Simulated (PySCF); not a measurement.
Values are calculated unless marked as measured or tabulated.
# GeHClO3F

The system: GeHClO3F, a small molecule (built as: Ge site whose three back bonds go to OH, F, Cl; end group OO); neutral, doublet. The structure, one conformer, was relaxed in the gas phase by PBE0-D3(BJ)/def2-SVP. No frequency run checks that it is a minimum.

SMILES: [O][O][Ge]([OH])([F])[Cl]

```xyz
7

Ge    0.445    0.185   -0.377
O    -0.314   -1.360   -0.554
F     0.111    1.221   -1.700
Cl    2.531    0.136   -0.096
O    -0.357    0.965    1.103
O    -1.345    0.215    1.507
H    -1.040   -1.398    0.094
```
Atoms count from 1 in this order.

EPR values by unrestricted B3LYP, IGLO-III on Cl F O, def2-TZVP-core on Ge, pcH-1 on H (-core: s and p functions uncontracted, three tight s functions added).

**Question.** Predict g and the largest hyperfine couplings. Where does the spin sit?

**Answer.** g = 2.0020, 2.0074, 2.0303. The spin sits on O6 (71 %, bonded to 1 O), O5 (31 %, bonded to 1 Ge + 1 O) by Mulliken populations.
```tsv
atom	isotope	isotropic (MHz)	dipolar, principal values (MHz)
O6	17O	-51.0	-229.6, 113.1, 116.5
O5	17O	-29.3	-116.0, 54.9, 61.2
F3	19F	7.0	-5.4, -5.0, 10.4
Ge1	73Ge	11.4	-0.7, -0.2, 0.9
H7	1H	0.5	-5.9, -5.1, 11.0
Cl4	35Cl	0.2	-0.9, -0.3, 1.2
```

**Question.** How do the isotropic couplings move with BHandHLYP?

**Answer.** O6 -51.0 to -85.0 MHz, O5 -29.3 to -46.9 MHz, F3 7.0 to 4.1 MHz, Ge1 11.4 to 9.7 MHz.

Hyperfine couplings lack scalar relativity, which matters from Cu on.

The 2 runs behind this took 4.6 min in all, one thread each of Arm Neoverse V1 on a shared host, launched as `OMP_NUM_THREADS=1 python cluster_run.py task.json out`.
